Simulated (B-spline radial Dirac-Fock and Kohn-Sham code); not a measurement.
# Md²⁺: scattering cross sections and density moments

System: the Md²⁺ ion, configuration [Rn] 5f13.

Input file task.json (cfg lists n, l and occupation; rrms is the nuclear radius in fm):

```json
{"items": [{
  "Z": 101,
  "q": 2,
  "cfg": [[1, 0, 2], [2, 0, 2], [2, 1, 6], [3, 0, 2], [3, 1, 6], [3, 2, 10], [4, 0, 2], [4, 1, 6], [4, 2, 10], [4, 3, 14], [5, 0, 2], [5, 1, 6], [5, 2, 10], [5, 3, 13], [6, 0, 2], [6, 1, 6]],
  "A": 258,
  "rrms": 5.8921,
  "do": ["scatter"],
  "s": [0.0, 0.04, 0.06, 0.07, 0.09, 0.12, 0.15, 0.19, 0.24, 0.31, 0.4, 0.51, 0.65, 0.84, 1.07, 1.37, 1.75, 2.24, 2.87, 3.67, 4.7, 6.01, 7.69],
  "pz": [0, 0.1, 0.14, 0.2, 0.28, 0.4, 0.56, 0.79, 1.1, 1.6, 2.2, 3.1, 4.4, 6.2, 8.8, 12.0, 17.0, 25.0, 35.0, 49.0, 69.0],
  "hv_scatter": [2000, 10000, 17479.3, 20000, 30000, 200000, 500000, 1000000]
}]}
```

Run with: `python xray_run.py task.json out`

Model: configuration-average Dirac-Fock orbitals. Program: a radial finite-basis atomic code.

```
Sum of ⟨r⟩                          : 50.25 bohr
Sum of ⟨r²⟩                         : 51.37 bohr²
Sum of ⟨1/r⟩                        : 938.29 per bohr
Langevin diamagnetic susceptibility : -40.7 × 10⁻⁶ cm³/mol
Lamb shielding (α²/3)Σ⟨1/r⟩         : 16660 ppm
```

Coherent scattering is the Thomson cross section weighted by f₀², without anomalous dispersion; incoherent scattering is Klein-Nishina weighted by S. The Lamb formula is the non-relativistic shielding expression. Electron correlation is left out.

```tsv
hν (keV)	coherent (b)	incoherent (b)	incoherent per electron (b)
2	5954	2.873	0.0290
10	2678	16.66	0.168
17.4793	1557	24.61	0.249
20	1336	26.57	0.268
30	794.8	31.92	0.322
200	39.09	36.52	0.369
500	7.382	27.68	0.280
1000	1.978	20.62	0.208
```

Incoherent scattering overtakes coherent scattering between 200 and 500 keV.

Values without a named source are computed, but for edge energies of neutral atoms, which are taken from tables.
